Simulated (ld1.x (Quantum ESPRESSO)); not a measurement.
# Scattering properties, PAW potential for aluminium (Al)

* Element: Al (Z = 13)
* Generator: ld1.x (Quantum ESPRESSO) 7.5
* Type: PAW
* Functional: PBE
* Relativity: scalar-relativistic
* Frozen core: [Ne]
* Valence charge: 3
* Reference configuration: 3s2 3p0 (charge +1)
* Partial waves: 3s (bound): rcut 1.50, rcutus 1.70 bohr; 3s channel at 0.3 Ry: rcut 1.50, rcutus 1.70 bohr; 3p (bound, empty): rcut 1.30, rcutus 1.60 bohr; 3p channel at -0.35 Ry: rcut 1.30, rcutus 1.60 bohr
* Local potential: all-electron potential smoothed inside 1.45 bohr (lloc = -1)
* Core correction: Bessel-smoothed model core inside 0.85 bohr
* Augmentation charge: PSQ, radius 1.45 bohr

The phase is arctan(r·u′/u) with u = r·R(r), unwrapped; energies in Ry, scanned from -3 to 5 Ry. A pole is an energy at which the radial function vanishes at the test radius. The pseudo phase is shifted by a multiple of π to meet the all-electron one at the reference energy, and phase errors are pseudo minus all-electron; the curves can meet again beyond the range given. Levels narrower than the energy grid can be missing from the lists of poles.

Problem. For each channel, where are the poles, and over which energies does the pseudopotential scatter like the atom?

Solution.

| channel | radius (bohr) | reference energy (Ry) | poles, all-electron | poles, pseudo | unbroken range about the reference energy with phases within 0.05 rad | phase error 1 Ry above the reference energy (rad) |
| --- | --- | --- | --- | --- | --- | --- |
| s | 1.85 | -1.09 | 3.61 | -0.72, 3.69 | below -0.7 | -3.141 |
| p | 1.85 | -0.67 | 4.40 | 4.59 | the whole range | +0.000 |

Note: ghost states, extra bound levels that the all-electron valence spectrum of the same l lacks: p at -54.2 eV, s at -8.6 eV. A true bound ghost makes a file unfit for plane-wave use.

Phases in the p channel:

```csv
E (Ry),all-electron,pseudo
-3.00,1.210,1.214
-2.52,1.165,1.166
-2.04,1.104,1.105
-1.56,1.017,1.017
-1.08,0.882,0.882
-0.60,0.653,0.653
-0.12,0.251,0.251
0.36,-0.324,-0.324
0.84,-0.806,-0.806
1.32,-1.090,-1.089
1.80,-1.254,-1.252
2.28,-1.358,-1.354
2.76,-1.429,-1.424
3.24,-1.482,-1.476
3.72,-1.523,-1.516
4.20,-1.558,-1.548
4.68,-1.588,-1.576
```

Run time: the calculation behind this needed 4 s (wall time) on one thread (processor not recorded).
